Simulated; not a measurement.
C₇H₂₁N₃Si⁺, that is SiMe(NMe2)3 with one electron fewer, relaxed as a doublet with UKS r2SCAN-D4/def2-SVP, starting from the r2SCAN-D4/def2-SVP geometry of the neutral singlet. Force threshold 0.03 eV/Å.

Start:

```xyz
32

Si    0.2817   -0.3939   -0.1769
C     1.3099   -1.8295   -0.8213
H     2.1852   -1.4725   -1.3887
H     0.7208   -2.4763   -1.4922
H     1.6833   -2.4587    0.0035
N     1.3250    0.7749    0.5857
C     1.1268    2.2019    0.4926
C     2.3242    0.3879    1.5546
H     0.7886    2.6494    1.4529
H     0.3680    2.4313   -0.2706
H     2.0631    2.7247    0.2083
H     2.4536   -0.7056    1.5687
H     3.3117    0.8376    1.3246
H     2.0590    0.7018    2.5875
N    -0.8745   -0.9828    0.9862
C    -1.2574   -0.2481    2.1688
C    -1.7026   -2.1373    0.7249
H    -2.2944    0.1491    2.1081
H    -0.5793    0.6048    2.3226
H    -1.2115   -0.8859    3.0753
H    -1.3534   -2.6758   -0.1700
H    -1.6841   -2.8524    1.5726
H    -2.7673   -1.8675    0.5530
N    -0.5601    0.3616   -1.5024
C     0.1149    0.7276   -2.7260
C    -1.9037    0.8802   -1.4014
H    -0.4372    0.3706   -3.6193
H     1.1242    0.2885   -2.7632
H     0.2300    1.8279   -2.8358
H    -2.3682    0.5516   -0.4595
H    -1.9357    1.9916   -1.4262
H    -2.5408    0.5231   -2.2364
```

**Question.** Estimate the energy that the relaxation releases and the steps that it takes.

**Answer.** 0.30 eV, in 8 steps; 2 min on 4 threads of Arm Neoverse V2 on a shared host. No frequencies were taken in this run, so the end may be a saddle point.

**Question.** Does the start keep its bonding and symmetry?

**Answer.** By distances, no bond broke or formed. The bond that changes most is Si1–C2, from 1.88 to 1.86 Å (atoms count from 1). Point group C3 at the start, C3 at the end, both within 0.05 Å.

**Question.** Predict the relaxed structure.

**Answer.** 
```xyz
32

Si    0.265   -0.369   -0.166
C     1.282   -1.787   -0.801
H     2.223   -1.434   -1.252
H     0.737   -2.357   -1.570
H     1.543   -2.486    0.009
N     1.256    0.741    0.760
C     0.946    2.148    0.935
C     2.533    0.353    1.331
H     0.921    2.412    2.008
H    -0.019    2.407    0.481
H     1.720    2.782    0.462
H     2.716   -0.722    1.212
H     3.365    0.907    0.857
H     2.556    0.591    2.410
N    -1.025   -0.946    0.873
C    -1.641   -0.146    1.916
C    -1.494   -2.318    0.841
H    -2.738   -0.116    1.788
H    -1.253    0.881    1.918
H    -1.441   -0.582    2.913
H    -1.036   -2.881    0.018
H    -1.270   -2.838    1.791
H    -2.591   -2.343    0.707
N    -0.458    0.520   -1.493
C     0.054    0.446   -2.848
C    -1.676    1.300   -1.375
H    -0.678   -0.034   -3.525
H     0.994   -0.119   -2.893
H     0.243    1.462   -3.241
H    -2.040    1.324   -0.339
H    -1.512    2.336   -1.722
H    -2.480    0.870   -2.003
```
Bond lengths: 6 × C–N 1.45 Å; 3 × N–Si 1.75 Å; 1 × C–Si 1.86 Å; 21 × C–H 1.10 to 1.11 Å.
